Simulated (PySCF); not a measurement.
TDDFT excited states: C5H6O2S

Compound: C₅H₆O₂S.
SMILES: `C(C(=C)C(=S)C)(O)=O`

The calculation used TDDFT wB97X-D/def2-SVPD, vertical, gas phase, core orbitals frozen in the response (PySCF). One conformer (not necessarily the lowest) at the GFN2-xTB geometry, without solvent, vibrations or thermal averaging. Torsions of this conformer, `[CH2:1]=[C:2]([C:3](=[O:4])[OH:5])[C:6]([CH3:7])=[S:8]`: C1–C2–C3–O4 -159°, C1–C2–C6–C7 -154°, H–O5–C3–C2 -178°.

Predict the UV-vis stick spectrum at this level.

| state | λ (nm) | E (eV) | f | main configurations (H = HOMO, L = LUMO) |
| --- | --- | --- | --- | --- |
| S1 | 569.5 | 2.18 | 0.0002 | H→L (93%) |
| S2 | 271.7 | 4.56 | 0.107 | H-1→L (77%), H→L+1 (17%) |
| S3 | 265.0 | 4.68 | 0.039 | H→L+1 (74%), H-1→L (19%) |
| S4 | 248.6 | 4.99 | 0.014 | H-2→L (67%), H-2→L+1 (22%) |
| S5 | 217.9 | 5.69 | 0.020 | H-2→L+1 (49%), H-3→L (17%), H-2→L (15%) |
| S6 | 213.4 | 5.81 | 0.035 | H-1→L+1 (59%), H-3→L (28%) |
| S7 | 195.2 | 6.35 | 0.198 | H-3→L (37%), H-1→L+1 (28%), H-2→L+1 (13%) |
| S8 | 190.6 | 6.50 | 0.0080 | H-5→L (71%) |

Triplets, Tamm–Dancoff:

```
state  E (eV)  λ (nm)  main configurations (H = HOMO, L = LUMO)
   T1    1.78   696.4                                 H→L (91%)
   T2    2.65   468.5                               H-1→L (91%)
   T3    3.92   316.5   H-3→L (44%), H-1→L+1 (30%), H→L+1 (11%)
```

The lowest singlet lies at 2.18 eV (569 nm, visible) and is dark (f under 0.0005); its leading configuration is HOMO→LUMO (93%). The most intense listed level is S7 at 6.35 eV (195 nm, f = 0.198), 4.17 eV above S1. Löwdin shares by element: HOMO sulfur 75%, carbon 15% or more; LUMO carbon 56% or more, sulfur 27% (atoms not listed hold the other 16%). The listed states span 4.33 eV, and the widest gap between neighbours is 2.39 eV (S1 to S2). Weighted by f, the mean energy of these states is 5.62 eV. Orbital energies (eV): HOMO-3 -11.32, HOMO-2 -10.57, HOMO-1 -9.60, HOMO -8.35, LUMO -1.08, LUMO+1 0.45, LUMO+2 1.80. S1 lies in the visible range (380 to 750 nm), at 569 nm, dark in the vertical dipole picture (f under 0.0005); light of that wavelength is yellow-green, and its complementary colour is violet; a Tamm–Dancoff triplet lies at 696 nm, without intensity as long as spin–orbit coupling is left out. The window holds the lowest 8 singlets.

Time and hardware: the TDDFT wB97X-D/def2-SVPD run behind this (14 atoms in its input) took 54 s of wall time on one thread (processor not recorded).
